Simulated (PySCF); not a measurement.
## Computed vibrations of Pr(CN)3

Pr(CN)3 (singlet in the valence; each metal's 4f electrons, 2 of them, lie in its core potential, out of spins and levels). PySCF 2.14.0, RKS PBE0, Pr lcecp-1-SVP with ECP48, C def2-SVP, N def2-SVP; non-relativistic Hamiltonian with scalar-relativistic core potentials where named; density fitting; no spin-orbit coupling. Central differences of gradients.

```xyz
7

Pr    0.0000    0.0000    0.0000
C     2.4430    0.0000    0.0000
N     3.6100    0.0000    0.0000
C    -1.2215    2.1157    0.0000
N    -1.8050    3.1264    0.0000
C    -1.2215   -2.1157    0.0000
N    -1.8050   -3.1264    0.0000
```

Run from Python with OMP_NUM_THREADS=2. Where DIIS fails, smearing, a level shift and second-order steps follow.
It took 45 s on 2 threads of Intel(R) Xeon(R) 6975P-C (Granite Rapids), with other jobs on the host.

Problem. What are the harmonic wavenumbers and infrared intensities?

Solution. Modes are labelled in D3h; negative numbers are unstable modes, those under 60 cm⁻¹ near the noise; a finer grid moves soft modes by up to 10 cm⁻¹.
| cm⁻¹ | km/mol | symmetry |
| --- | --- | --- |
| -32 | – | a2'' |
| 48 | 9.4 | e' |
| 48 | 9.4 | e' |
| 94 | 4.7 | a2'' |
| 116 | 0.0 | e'' |
| 116 | 0.0 | e'' |
| 134 | 0.0 | a2' |
| 218 | 0.1 | e' |
| 218 | 0.1 | e' |
| 331 | 0.0 | a1' |
| 360 | 156.5 | e' |
| 360 | 156.5 | e' |
| 2276 | 129.7 | e' |
| 2276 | 129.7 | e' |
| 2279 | 0.0 | a1' |

Problem. Is this a minimum?

Solution. Probably not: 1 unstable, though so soft as to be near the noise; the lowest moves the atoms so:
```
Pr   0.00  0.00 -0.22
C    0.00  0.00  0.39
N    0.00  0.00  0.41
C    0.00  0.00  0.39
N    0.00  0.00  0.41
C    0.00  0.00  0.39
N    0.00  0.00  0.41
```

An lcecp potential fixes the number of 4f electrons, so in runs with it no electron can move into or out of that shell.
